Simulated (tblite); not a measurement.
Record of a relaxation.

C4H10OSi.
SMILES with atom numbers: `[CH3:1][CH2:2][C:3](=[O:4])[CH2:5][SiH3:6]` (hydrogens: H7, H8, H9 on C1; H10, H11 on C2; H12, H13 on C5; H14, H15, H16 on Si6)

Computed with GFN2-xTB (tblite), gas phase: L-BFGS steps from a force-field or distance-geometry start until the largest atomic force falls under 0.01 eV/Å. 5 of its 206 geometries are shown.

Step 0: E = -528.6476 eV, largest atomic force 2.373 eV/Å
```
atom  x, y, z in Å  |  force x, y, z in eV/Å
C1      2.399    0.427   -0.162    0.156   0.595  -0.511
C2      0.880    0.543    0.106    1.398  -0.067   1.383
C3      0.266   -0.714   -0.378    0.917  -1.758  -1.304
O4      1.004   -1.541   -0.898   -0.595   0.162   0.254
C5     -1.182   -1.019   -0.303   -1.139  -0.627   0.065
Si6    -2.239    0.294    0.465   -1.096   0.967   0.668
H7      2.898    1.306    0.298   -0.092  -0.699  -0.307
H8      2.785   -0.527    0.236   -0.079   0.687  -0.192
H9      2.562    0.450   -1.272    0.045  -0.080   1.060
H10     0.546    1.440   -0.385   -0.605   0.207   0.048
H11     0.787    0.605    1.225   -0.382   0.153  -0.937
H12    -1.399   -1.958    0.275    0.658   0.556  -0.563
H13    -1.596   -1.224   -1.317    0.572  -0.034   0.450
H14    -1.654    0.846    1.691    0.027  -0.017  -0.051
H15    -2.548    1.396   -0.457    0.130  -0.077   0.022
H16    -3.518   -0.318    0.864    0.087   0.030  -0.084
```

Step 51: E = -529.0725 eV, largest atomic force 0.314 eV/Å
```
atom  x, y, z in Å  |  force x, y, z in eV/Å
C1      2.395    0.516   -0.172   -0.032   0.003   0.031
C2      0.900    0.403    0.125    0.053   0.027  -0.016
C3      0.263   -0.807   -0.530    0.148  -0.049  -0.070
O4      0.880   -1.530   -1.278   -0.219   0.177   0.140
C5     -1.195   -1.076   -0.202    0.080  -0.003  -0.009
Si6    -2.252    0.360    0.469   -0.019   0.073   0.006
H7      2.793    1.459    0.205   -0.068  -0.070  -0.011
H8      2.946   -0.300    0.295   -0.083   0.040  -0.089
H9      2.558    0.474   -1.248    0.021  -0.037   0.078
H10     0.384    1.293   -0.249    0.012  -0.088  -0.022
H11     0.718    0.366    1.201    0.007  -0.068  -0.010
H12    -1.191   -1.899    0.524   -0.004   0.115  -0.042
H13    -1.648   -1.494   -1.106    0.024  -0.011   0.069
H14    -1.811    0.709    1.823   -0.013  -0.025   0.022
H15    -2.073    1.536   -0.389   -0.063  -0.029  -0.028
H16    -3.675    0.000    0.518    0.156  -0.055  -0.047
```

Step 102: E = -529.1902 eV, largest atomic force 0.099 eV/Å
```
atom  x, y, z in Å  |  force x, y, z in eV/Å
C1      2.468    0.327   -0.211    0.026   0.018   0.007
C2      1.014    0.442    0.231    0.016   0.017  -0.020
C3      0.117   -0.438   -0.619    0.029  -0.047   0.055
O4      0.311   -0.604   -1.798    0.015   0.031  -0.093
C5     -1.048   -1.044    0.086   -0.064   0.054   0.019
Si6    -2.431    0.272    0.291   -0.018   0.006  -0.038
H7      3.100    1.004    0.359    0.012  -0.011   0.031
H8      2.820   -0.693   -0.067    0.038   0.041  -0.014
H9      2.554    0.577   -1.266   -0.013  -0.055   0.012
H10     0.677    1.472    0.087   -0.051   0.035   0.009
H11     0.898    0.197    1.287    0.031  -0.015   0.006
H12    -0.757   -1.412    1.067    0.003  -0.051   0.012
H13    -1.419   -1.875   -0.514   -0.042   0.014   0.043
H14    -2.324    0.894    1.617    0.050  -0.032  -0.052
H15    -2.269    1.300   -0.738   -0.060  -0.041   0.027
H16    -3.720   -0.412    0.176    0.028   0.037  -0.004
```

Step 154: E = -529.2254 eV, largest atomic force 0.018 eV/Å
```
atom  x, y, z in Å  |  force x, y, z in eV/Å
C1      2.487    0.349   -0.166    0.004  -0.001  -0.003
C2      1.044    0.337    0.324    0.008  -0.004  -0.006
C3      0.126   -0.423   -0.618    0.002   0.005  -0.001
O4      0.327   -0.475   -1.808    0.001  -0.009   0.014
C5     -1.082   -1.026    0.017    0.009  -0.003  -0.003
Si6    -2.442    0.305    0.218   -0.002   0.016  -0.003
H7      3.091    1.030    0.427   -0.004   0.003   0.006
H8      2.918   -0.647   -0.098   -0.005  -0.003  -0.008
H9      2.517    0.662   -1.206    0.002   0.005  -0.017
H10     0.661    1.362    0.355   -0.002   0.006   0.013
H11     0.978   -0.073    1.332   -0.003  -0.003   0.013
H12    -0.844   -1.452    0.989    0.001   0.002   0.003
H13    -1.467   -1.815   -0.629   -0.006   0.001   0.000
H14    -1.984    1.309    1.183    0.010  -0.004   0.002
H15    -2.708    0.935   -1.072   -0.007  -0.011   0.004
H16    -3.632   -0.367    0.741   -0.007  -0.002  -0.014
```

Step 205: E = -529.2564 eV, largest atomic force 0.007 eV/Å
```
atom  x, y, z in Å  |  force x, y, z in eV/Å
C1      2.329    0.622   -0.232    0.002   0.003   0.003
C2      1.170   -0.030    0.510   -0.003   0.002  -0.004
C3      0.161   -0.660   -0.432    0.000   0.000   0.002
O4      0.385   -0.836   -1.606    0.003   0.000  -0.006
C5     -1.144   -1.010    0.197    0.000   0.001   0.001
Si6    -2.365    0.440   -0.079   -0.002   0.003   0.002
H7      3.068    1.003    0.469    0.002   0.000   0.000
H8      2.804   -0.102   -0.889    0.000  -0.002   0.001
H9      1.968    1.444   -0.844   -0.002   0.003  -0.003
H10     0.653    0.695    1.142    0.001  -0.004   0.001
H11     1.544   -0.826    1.162   -0.002  -0.002   0.004
H12    -1.031   -1.208    1.261    0.000  -0.002   0.000
H13    -1.557   -1.893   -0.290    0.001   0.000   0.002
H14    -1.860    1.615    0.638   -0.001  -0.003  -0.003
H15    -2.479    0.721   -1.506   -0.001   0.000   0.000
H16    -3.653    0.035    0.486    0.001   0.001  -0.001
```

Question: Summarise the path.

Answer: The energy falls by 14.04 kcal/mol from step 0 to step 205; nine tenths of that is first reached at step 106. It rises by more than 0.2 meV at steps 65 and 164. The largest force goes from 2.373 to 0.007 eV/Å. Among the bonds C5–Si6 changes most, from 1.852 to 1.916 Å; the atoms move by 1.059 Å rms after alignment.

The cost below is that of the whole relaxation. Time: 0.82 s of wall time. Hardware: one thread of an Intel Xeon 6975P-C, on a shared host.
